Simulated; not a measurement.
A set of 12 reactions (substitution), with CCSD(T)/CBS values in kJ/mol:

| reaction | ΔE |
| --- | --- |
| `C[N](C)[AlH][NH2]` + `OBS` → `COBS` + `C[NH][AlH][NH2]` | 21.2 |
| `C[C](C)(C)[Ge]([F])([F])[F]` + `[OH][Ga]([F])[Cl]` → `CC(C)(C)[O][Ga]([F])[Cl]` + `[F][GeH]([F])[F]` | 67.4 |
| `FC(F)F` + `OC(F)(F)F` → `FC(F)OC(F)(F)F` + H–F | 24.4 |
| `BCC(N)(F)F` + `O[SiH3]` → `NC(F)(F)O[SiH3]` + `BC` | -7.6 |
| `C[O][Ga]([F])[F]` + `OC(F)[TeH]` → `COC(F)[TeH]` + `[OH][Ga]([F])[F]` | -13.7 |
| `OC(F)(Cl)Cl` + HI → `FC(Cl)(Cl)I` + H₂O | 22.6 |
| `CCCC(C)(C)CC` + CH₃NH₂ → `CCCNC` + `CCC(C)C` | 28.0 |
| `CCCOCC` + `[CH3][GaH][NH2]` → `C[NH][GaH][CH3]` + `CCOCC` | 41.3 |
| `CCCOCC` + HI → `CCCI` + `CCO` | -38.1 |
| `C=C(N)C#N` + HI → `C=C(N)I` + `C#N` | 33.7 |
| `C#CCCC` + `[SiH3]S` → `CS[SiH3]` + `C#CCC` | 13.7 |
| `CBN[SiH2]C` + `N=CO` → `COC=N` + `BN[SiH2]C` | 87.9 |

Computed with an electronic-structure code on PBE0-D4/def2-TZVP structures; ΔE is electronic, products minus reactants. CBS: MP2 limit from def2 TZ/QZ plus the TZ coupled-cluster correction, frozen cores. This one scheme is used for every species. Functionals use def2-TZVPP. B3LYP here is the variant with VWN-RPA as its local correlation; programs differ in this. Elements past krypton have def2 core potentials. For Ga, Ge, I, Te outer-core shells are correlated without core-valence functions, which leaves a few kJ/mol of doubt a bond. Scalar relativity is left out up to krypton. Each species was taken in one conformer, which may not be the lowest.

(1) Give the mean, mean absolute and largest difference (level minus CCSD(T)/CBS, kJ/mol) for: PBE-D4, r2SCAN-D4, B3LYP-D4, ωB97X-V, ωB97M-V, B2PLYP, r2SCAN, HF/def2-TZVPP, CCSD/def2-TZVPP, CCSD(T)/def2-TZVPP, HF/def2-QZVPP, MP2/def2-QZVPP, HF/CBS(def2), MP2/CBS(def2). (Estimate.)

The largest T1 diagnostic in the set is 0.015, for `[OH][Ga]([F])[F]` (customary mark 0.02).

CCSD(T)/CBS is a level of theory with its own doubt, and the functionals carry their triple-zeta basis error, so these figures describe this set and don't rank the functionals.

Answers

(1) Computed: 
```tsv
level	mean	mean absolute	largest
PBE-D4	1.0	6.6	11.6
r2SCAN-D4	2.4	7.7	21.6
B3LYP-D4	-0.2	7.7	12.5
ωB97X-V	1.5	7.5	22.2
ωB97M-V	2.0	5.6	19.3
B2PLYP	0.3	7.2	15.0
r2SCAN	2.2	8.0	22.4
HF/def2-TZVPP	1.9	16.3	46.5
CCSD/def2-TZVPP	2.4	5.6	20.0
CCSD(T)/def2-TZVPP	1.7	4.2	15.2
HF/def2-QZVPP	1.5	16.2	44.6
MP2/def2-QZVPP	-0.2	3.3	-7.4
HF/CBS(def2)	1.4	16.1	44.3
MP2/CBS(def2)	-0.8	5.0	-13.2
```

Wall times of runs on species here (2 to 26 atoms): PBE-D4/def2-TZVPP single point (45 runs), 0.2 to 20 s each on 2 to 6 threads, plus one NVIDIA H100 GPU for 5 of the runs; wB97X-V/def2-TZVPP single point (45 runs), 0.4 to 19 s each on 2 to 6 threads, plus one NVIDIA H100 GPU for 5 of the runs; wB97M-V/def2-TZVPP single point (45 runs), 0.55 to 28 s each on 2 to 6 threads, plus one NVIDIA H100 GPU for 5 of the runs; PBE0-D4/def2-TZVP vibrational analysis (36 runs), 0.8 s to 5.2 min each on 2 to 4 threads. They ran on various AMD EPYC, Arm Neoverse and Intel Xeon processors (where recorded). Some hosts and some GPUs were shared, and the program was a development build.
